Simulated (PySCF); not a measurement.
The scaffold formyl-X carries different groups X. All species are isolated molecules in the gas phase. One relaxed conformer stands for each flexible species; it need not be the lowest. Strings in code marks are SMILES.

The four lowest singlet excitations (Tamm–Dancoff). Computed with M06-2X/def2-TZVP // B3LYP-D3(BJ)/def2-TZVP (PySCF). Excitations are Tamm–Dancoff values on a coarser integration grid. The basis has no diffuse functions, so Rydberg states are missing or too high.

| state | energy (eV) | wavelength (nm) | oscillator strength |
|---|---|---|---|
| S1 | 4.43 | 280 | 0.004 |
| S2 | 6.59 | 188 | 0.001 |
| S3 | 6.65 | 186 | 0.042 |
| S4 | 7.75 | 160 | 0.177 |

Task: Identify which member gives these states.
A. `O=CC1CC1` (O–C–C–C torsion 147°)
B. `[C-]#[N+]C=O`
C. `NC=O`
D. `O=[CH][GeH3]`

Result: B, `[C-]#[N+]C=O`
